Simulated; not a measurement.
Pa I, 91 electrons, occupied as [Rn] 5f2 7s2 7f1 (not the ground configuration).

Method: scalar-relativistic Kohn-Sham, PBE, spin-polarised, spherical densities, finite nucleus; open shells are filled with parallel spins first (spin-orbit coupling, left out, can overturn this in heavy ions); Fermi nuclear charge, rms radius 5.6995 fm; computed with a radial shooting solver on a logarithmic mesh with Libxc functionals.

Energy parts (Ry):
| part | energy |
|---|---|
| total | -54380.8703 |
| kinetic | 63590.2947 |
| electron-nucleus | -137298.3898 |
| Hartree | 20251.8426 |
| exchange-correlation | -924.6178 |

Orbitals (lengths in bohr, moments of r in powers of bohr; <r^-3> diverges for s and p1/2; r(90%) holds 90 % of the orbital's charge):
orbital  occ.  eigenvalue (Ry)    <1/r>  r(90%)    <r^-3>      <r>
1s down     1        -8297.581    120.2  0.0257         -  0.01388
1s up       1        -8297.581    120.2  0.0257         -  0.01388
2s up       1        -1545.491    28.33  0.0910         -  0.05827
2s down     1        -1545.491    28.33  0.0910         -  0.05827
2p up       3        -1289.713    23.82  0.0885     45340  0.05412
2p down     3        -1289.713    23.82  0.0885     45340  0.05412
3s up       1        -389.0457    10.46   0.221         -   0.1503
3s down     1        -389.0345    10.46   0.221         -   0.1503
3p up       3        -317.7929    9.182   0.231     10950   0.1543
3p down     3        -317.7812    9.182   0.231     10950   0.1543
3d up       5        -254.7045    8.530   0.217      1229   0.1403
3d down     5        -254.6955    8.530   0.217      1229   0.1403
4s up       1        -98.70209    4.558   0.466         -   0.3260
4s down     1        -98.69459    4.558   0.466         -   0.3260
4p up       3        -75.40065    4.023   0.506      2860   0.3506
4p down     3        -75.39447    4.023   0.506      2860   0.3506
4d up       5        -51.52022    3.633   0.539     291.9   0.3642
4d down     5        -51.51357    3.633   0.539     291.8   0.3642
4f up       7        -26.07920    3.287   0.562     64.74   0.3622
4f down     7        -26.06843    3.287   0.562     64.74   0.3622
5s up       1        -22.07111    2.042   0.964         -   0.6826
5s down     1        -22.03271    2.045   0.962         -   0.6820
5p up       3        -14.92953    1.764    1.09     662.8   0.7685
5p down     3        -14.87641    1.767    1.09     665.4   0.7676
5d up       5         -7.30923    1.455    1.32     54.45   0.9076
5d down     5         -7.23846    1.458    1.32     54.76   0.9060
6s up       1         -3.82563   0.8729    2.14         -    1.506
6s down     1         -3.74164   0.8701    2.14         -    1.510
6p up       3         -2.10466   0.6994    2.65     108.4    1.844
6p down     3         -2.03696   0.6941    2.67     106.2    1.856
5f up       2         -0.63476   0.8724    2.51     4.809    1.539
7s up       1         -0.62598   0.3339    5.39         -    3.760
7s down     1         -0.60748   0.3304    5.43         -    3.792
7f up       1         -0.02943  0.05145    37.8  0.009769    26.88

The highest occupied level is 7f up at -0.400 eV. The electron density at the nucleus is 6.298e+06 e/bohr^3 (large components only).

Empty levels of this run are not shown, since the potential may be unsettled where no density lies.

The calculation behind this took 0.49 s of wall time on one thread (processor not recorded).
